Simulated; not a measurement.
Cost and result for the atomization energy of C2H6BN, SMILES `CN1BC1` (10 atoms, 10 bonds).

```csv
atom,x (Å),y (Å),z (Å)
C1,0.4940,1.0376,0.7895
N2,0.2045,-0.0081,-0.1283
B3,0.3954,-0.8666,-1.1392
C4,-0.9530,-0.8777,-0.3494
H5,-0.2266,1.8559,0.6869
H6,0.4444,0.6744,1.8215
H7,1.4962,1.4280,0.6032
H8,1.1572,-1.2280,-1.9704
H9,-1.8526,-0.3982,-0.7402
H10,-1.1595,-1.6174,0.4265
```

Charge 0, multiplicity 1. The structure was optimised at the PBE0-D4/def2-TZVP level. Program: an electronic-structure code. All runs use 2 threads of an Arm Neoverse V2 on a shared host. Times are those of one run each, without the atoms' runs, and a repeat can differ threefold. Electronic energies, without spin–orbit coupling; frozen cores. CCSD(T)/CBS adds CCSD(T) − MP2 in def2-TZVPP to the MP2 limit, and its time is that of the two runs behind it. T1 = 0.013. HSE06 is the plane-wave form, built on full-range PBE exchange.

CCSD(T)/CBS is a level of theory with its own doubt, some kJ/mol a heavy atom from the limit and from the frozen cores, so smaller differences don't rank the functionals.

```json
{"level": "LDA (SPW92)/def2-TZVPP", "functions": "208", "wall time": "1.1 s"}
{"level": "PBE-D4/def2-TZVPP (with forces)", "functions": "208", "wall time": "2.3 s"}
{"level": "HSE06-D4/def2-TZVPP", "functions": "208", "wall time": "2.3 s"}
{"level": "CCSD(T)/def2-SVP", "functions": "86", "wall time": "3.3 s"}
{"level": "r2SCANh-D4/def2-TZVPP", "functions": "208", "wall time": "3.8 s"}
{"level": "r2SCAN-D4/def2-TZVPP (with forces)", "functions": "208", "wall time": "4 s"}
{"level": "B2PLYP/def2-TZVPP", "functions": "208", "wall time": "5.5 s"}
{"level": "ωB97X-V/def2-TZVPP", "functions": "208", "wall time": "7 s"}
{"level": "B97M-V/def2-TZVPP", "functions": "208", "wall time": "8 s"}
{"level": "ωB97M-V/def2-TZVPP (with forces)", "functions": "208", "wall time": "11 s"}
{"level": "MP2/def2-QZVPP", "functions": "408", "wall time": "23 s"}
{"level": "CCSD(T)/def2-TZVPP", "functions": "208", "wall time": "77 s"}
{"level": "CCSD(T)/CBS(def2)", "functions": "–", "wall time": "100 s"}
```

(1) What atomization energy does each give, and how far from CCSD(T)/CBS? (Estimate.)

Answers

(1) The calculation gave: 
| level | atomization (kJ/mol) | difference from CCSD(T)/CBS | per bond |
| --- | --- | --- | --- |
| LDA (SPW92)/def2-TZVPP | 4410.3 | 592.5 | 59.3 |
| PBE-D4/def2-TZVPP (with forces) | 3946.7 | 128.9 | 12.9 |
| HSE06-D4/def2-TZVPP | 3879.5 | 61.7 | 6.2 |
| CCSD(T)/def2-SVP | 3662.0 | -155.8 | -15.6 |
| r2SCANh-D4/def2-TZVPP | 3828.9 | 11.1 | 1.1 |
| r2SCAN-D4/def2-TZVPP (with forces) | 3849.8 | 32.0 | 3.2 |
| B2PLYP/def2-TZVPP | 3811.9 | -5.9 | -0.6 |
| ωB97X-V/def2-TZVPP | 3850.4 | 32.6 | 3.3 |
| B97M-V/def2-TZVPP | 3850.0 | 32.2 | 3.2 |
| ωB97M-V/def2-TZVPP (with forces) | 3858.1 | 40.3 | 4.0 |
| MP2/def2-QZVPP | 3841.1 | 23.3 | 2.3 |
| CCSD(T)/def2-TZVPP | 3723.0 | -94.8 | -9.5 |
| CCSD(T)/CBS(def2) | 3817.8 | 0.0 | 0.0 |

Leaving LDA and LC-ωPBE aside and taking each functional with its dispersion term where it has one, the values, not all of them listed here, spread over 201.6 kJ/mol, from BHLYP-D4 to PBE-D4. LDA lies +478.0 kJ/mol from PBE without D4, its usual overbinding. From PBE to PBE0 (25 % exact exchange), in def2-TZVPP and without D4, the atomization energy moves by −67.8 kJ/mol: exact exchange takes away binding that semilocal exchange gives to molecules. The D4 term adds +23.0 kJ/mol with B3LYP and +11.9 kJ/mol with PBE0; it sums over pairs of atoms, weighted by their polarisabilities, and B3LYP, whose exchange is more repulsive, gets the larger term.

B3LYP here is the variant with VWN-RPA as its local correlation; programs differ in this.
